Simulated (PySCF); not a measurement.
Computed with PySCF with B3LYP-D3(BJ)/def2-TZVP // B3LYP-D3(BJ)/def2-SVP. All species are isolated molecules in the gas phase. One relaxed conformer stands for a flexible species; it need not be the lowest. B3LYP has the VWN-RPA correlation part, as in Gaussian. Excitations are Tamm–Dancoff values on a coarser integration grid. The basis has no diffuse functions, so Rydberg states are missing or too high.

Reference species (SMILES): `c1c(cccn1)B` (neutral, multiplicity 1).

The T1 excitation (TDA) comes out as 3.54 eV and the S1–T1 gap (TDA) comes out as 0.15 eV.

Changed species: `Bc1ccccn1`.

Task: What does the change do to the T1 excitation (TDA) and S1–T1 gap (TDA)?

Result: the T1 excitation (TDA) falls by 0.55 eV, to 2.99 eV; the S1–T1 gap (TDA) increases by 0.28 eV, to 0.43 eV.
